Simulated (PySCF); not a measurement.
Members of one family of related compounds. Method: PySCF, TDDFT CAM-B3LYP/def2-SVPD, vertical, gas phase, core orbitals frozen in the response. Geometries: GFN2-xTB; one conformer of each isolated species. Triplets are in the Tamm–Dancoff approximation.

Question: Rank by computed S1–T1 gap, lowest first.
A. `C=CS(=O)(=O)C(F)(F)F`
B. `C=CCCC`
C. `FC(F)(F)CC=C`
D. `C=COC=O`
E. `C(F)(F)(OC=C)F`
F. `C=CCOC`
G. `FC(=C(C=C)F)F`
H. `C=CN(C)C`

Answer: H (1.40 eV), D (1.54 eV), A (1.79 eV), F (2.21 eV), G (2.72 eV), B (2.84 eV), E (2.98 eV), C (3.19 eV).

```csv
SMILES,S1−T1 (eV),S1 (eV),T1 (eV),S1 mainly,T1 mainly,f(S1)
C=CN(C)C,1.40,5.45,4.04,H→L (92%),H→L+2 (63%),0.059
C=COC=O,1.54,5.79,4.25,H-1→L (80%),H→L (71%),0.002
C=CS(=O)(=O)C(F)(F)F,1.79,6.21,4.42,H→L (94%),H-1→L (56%),0.003
C=CCOC,2.21,6.71,4.50,H→L (91%),H-1→L (85%),0.003
C=CC(F)=C(F)F,2.72,5.93,3.22,H→L (98%),H→L (93%),0.658
C=CCCC,2.84,7.35,4.51,H→L+2 (45%),H→L+1 (65%),0.038
C=COC(F)(F)F,2.98,7.48,4.50,H→L (97%),H→L (94%),0.284
C=CCC(F)(F)F,3.19,7.68,4.50,H→L (96%),H→L (92%),0.432
```

H and L stand for HOMO and LUMO. For `C=CN(C)C`, `C=COC=O`, `C=CS(=O)(=O)C(F)(F)F`, `C=CCOC` and `C=CCCC` the leading configurations of S1 and T1 differ. Singlets come from full response and triplets from the Tamm–Dancoff approximation.

Run times: 8 timed runs behind this (TDDFT CAM-B3LYP/def2-SVPD; inputs of 9 to 15 atoms) took 14 to 44 s of wall time each (median 23 s), on one thread (processor not recorded).
